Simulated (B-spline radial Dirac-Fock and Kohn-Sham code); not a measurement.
# The L2-M45M45 Auger spectrum of Np

System: the free neptunium atom in the configuration [Rn] 5f3 6d2 7s2 (an excited configuration).

Calculated with a radial finite-basis atomic code, using ΔSCF Dirac-Fock with Breit, self-energy and vacuum polarisation, finite nucleus, configuration average. The two-hole levels come from diagonalising the Coulomb interaction among the jj configurations; intensities are independent-particle Coulomb rates. Kinetic energies are from the vacuum level. No correlation. Open outer shells are spectators and are not coupled to the holes.

```csv
kinetic energy (eV),J,leading jj holes (weight),leading LS term (weight)
13755.4,0,M4M4 (1.00),³P0 (0.55)
13786.3,2,M4M4 (1.00),³F2 (0.64)
13960.2,4,M4M5 (1.00),¹G4 (0.84)
13961.3,1,M4M5 (1.00),³P1 (1.00)
13967.1,2,M4M5 (1.00),³P2 (0.51)
13979.7,3,M4M5 (1.00),³F3 (1.00)
14125.2,0,M5M5 (1.00),¹S0 (0.55)
14151.5,2,M5M5 (1.00),¹D2 (0.49)
14162.5,4,M5M5 (1.00),³F4 (0.84)
```

The intensity is shared as follows: 13960.2 eV 67.6 %, 13786.3 eV 17.6 %, 13979.7 eV 8.3 %, 13755.4 eV 1.9 %, 14151.5 eV 1.6 %, 13967.1 eV 1.3 %, 13961.3 eV 1.0 %, 14162.5 eV 0.6 %, 14125.2 eV 0.2 %.

The strongest line, by its leading LS label ¹G4, lies at 13960.2 eV. The mean weight of the leading component is 1.00 in jj and 0.71 in LS coupling, so jj labels describe these levels better.
